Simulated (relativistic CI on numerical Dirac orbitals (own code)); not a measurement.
# Forbidden lines of Rg XXI

Calculated at this level of theory: Dirac-Coulomb-Breit CI, KLI orbitals optimised for each configuration, QED by a radiative potential, unscaled Slater integrals (own radial code, finite nucleus).

Configuration list (outside the closed core [Xe] 4f14 5d10 6p6): 5f5.6s2, 5f7, 5f6.6s, 5f6.7s, 5f4.6s2.7s, 5f5.6s.7s, 5f3.6s2.7s2. Levels of other configurations are missing.

| λ vac (nm) | Lower | Upper | Type | A (s⁻¹) | gf | Branching (%) |
| --- | --- | --- | --- | --- | --- | --- |
| 110.90 | 5f5.6s2 4G°_5/2 [1] | 5f5.6s2 6F°_5/2 [12] | M1 | 4.51e+02 | 4.99e-07 | 27.9 |
| 130.36 | 5f5.6s2 6H°_7/2 [2] | 5f5.6s2 4G°_7/2 [24] | M1 | 4.31e+02 | 8.78e-07 | 12.1 |
| 140.90 | 5f5.6s2 6H°_5/2 [3] | 5f5.6s2 4G°_7/2 [24] | M1 | 4.15e+02 | 9.88e-07 | 11.6 |
| 141.07 | 5f5.6s2 6H°_7/2 [2] | 5f5.6s2 4H°_7/2 [22] | M1 | 7.38e+02 | 1.76e-06 | 15.0 |
| 153.50 | 5f5.6s2 6H°_5/2 [3] | 5f5.6s2 4H°_7/2 [22] | M1 | 3.15e+03 | 8.91e-06 | 64.0 |
| 165.77 | 5f5.6s2 6H°_7/2 [2] | 5f5.6s2 6F°_5/2 [16] | M1 | 2.32e+03 | 5.73e-06 | 28.9 |
| 166.82 | 5f5.6s2 6F°_3/2 [4] | 5f5.6s2 2P°_1/2 [21] | M1 | 4.35e+03 | 3.63e-06 | 84.0 |
| 167.60 | 5f5.6s2 6H°_7/2 [2] | 5f5.6s2 4I°_9/2 [14] | M1 | 5.90e+03 | 2.49e-05 | 88.6 |
| 175.74 | 5f5.6s2 6H°_9/2 [6] | 5f5.6s2 4G°_7/2 [24] | M1 | 2.25e+03 | 8.32e-06 | 63.1 |
| 179.14 | 5f5.6s2 6F°_3/2 [4] | 5f5.6s2 4F°_3/2 [17] | M1 | 1.86e+03 | 3.57e-06 | 35.7 |
| 183.20 | 5f5.6s2 6H°_5/2 [3] | 5f5.6s2 6F°_5/2 [16] | M1 | 4.06e+03 | 1.23e-05 | 50.7 |
| 194.13 | 5f5.6s2 6F°_3/2 [4] | 5f5.6s2 6F°_5/2 [16] | M1 | 1.60e+03 | 5.42e-06 | 19.9 |
| 195.49 | 5f5.6s2 2L°_15/2 [7] | 5f5.6s2 4M°_17/2 [23] | M1 | 2.44e+03 | 2.51e-05 | 99.8 |
| 197.94 | 5f5.6s2 6F°_7/2 [10] | 5f5.6s2 6F°_9/2 [25] | M1 | 1.21e+03 | 7.13e-06 | 42.5 |
| 199.34 | 5f5.6s2 4G°_5/2 [1] | 5f5.6s2 6F°_3/2 [4] | M1 | 1.63e+03 | 3.88e-06 | 99.9 |
| 200.50 | 5f5.6s2 6F°_1/2 [5] | 5f5.6s2 4F°_3/2 [17] | M1 | 2.82e+03 | 6.80e-06 | 54.3 |
| 212.35 | 5f5.6s2 4G°_5/2 [1] | 5f5.6s2 6H°_5/2 [3] | M1 | 2.77e+03 | 1.12e-05 | 99.9 |
| 219.27 | 5f5.6s2 6H°_9/2 [6] | 5f5.6s2 6H°_11/2 [19] | M1 | 2.18e+03 | 1.89e-05 | 64.0 |
| 233.49 | 5f5.6s2 2L°_15/2 [7] | 5f5.6s2 4M°_15/2 [18] | M1 | 2.46e+03 | 3.22e-05 | 88.3 |
| 241.82 | 5f5.6s2 4G°_5/2 [1] | 5f5.6s2 6H°_7/2 [2] | M1 | 3.15e+03 | 2.21e-05 | 100.0 |
| 242.54 | 5f5.6s2 4I°_11/2 [8] | 5f5.6s2 6H°_13/2 [20] | M1 | 9.69e+02 | 1.20e-05 | 38.2 |
| 247.67 | 5f5.6s2 6F°_7/2 [10] | 5f5.6s2 4H°_7/2 [22] | M1 | 8.16e+02 | 6.00e-06 | 16.5 |
| 249.95 | 5f5.6s2 6F°_3/2 [4] | 5f5.6s2 6F°_5/2 [12] | M1 | 6.47e+02 | 3.64e-06 | 40.0 |
| 250.58 | 5f5.6s2 4G°_9/2 [11] | 5f5.6s2 6F°_9/2 [25] | M1 | 1.10e+03 | 1.04e-05 | 38.6 |
| 250.91 | 5f5.6s2 6H°_9/2 [6] | 5f5.6s2 4I°_9/2 [14] | M1 | 7.34e+02 | 6.93e-06 | 11.0 |
| 259.33 | 5f5.6s2 4I°_11/2 [8] | 5f5.6s2 6H°_11/2 [19] | M1 | 1.20e+03 | 1.46e-05 | 35.4 |
| 263.39 | 5f5.6s2 4I°_13/2 [9] | 5f5.6s2 6H°_13/2 [20] | M1 | 1.54e+03 | 2.25e-05 | 60.9 |
| 286.42 | 5f5.6s2 4I°_13/2 [9] | 5f5.6s2 4M°_15/2 [18] | M1 | 3.27e+02 | 6.44e-06 | 11.7 |
| 403.68 | 5f5.6s2 6H°_5/2 [3] | 5f5.6s2 6F°_7/2 [10] | M1 | 4.47e+02 | 8.73e-06 | 54.4 |
| 504.77 | 5f5.6s2 6H°_7/2 [2] | 5f5.6s2 6H°_9/2 [6] | M1 | 3.23e+02 | 1.23e-05 | 99.8 |

Terms are leading LS components. Brackets give the number of a level in order of energy, since labels repeat. The list gives strong lines, with weight on those to low levels, among the lowest 200 of 2708 levels, so that lines to higher ones, which can be the strongest, are missing. Levels whose partners in the same complex of configurations lie outside the list can be far off, and so can their lines. Rates are taken at the computed energies, electric ones in the length gauge.

At this charge energies of transitions that change n are usually good to better than 1 %, and those within a shell (Δn = 0) to a few per cent. Terms inside the open d or f shell come out 10 to 20 % too wide with unscaled integrals.

LS names give the leading component of a level, which can be under half, so a name can repeat, a term be missing and a line seem to break the LS rules.

Timing: the run behind this took 2.5 s on one thread (processor not recorded).
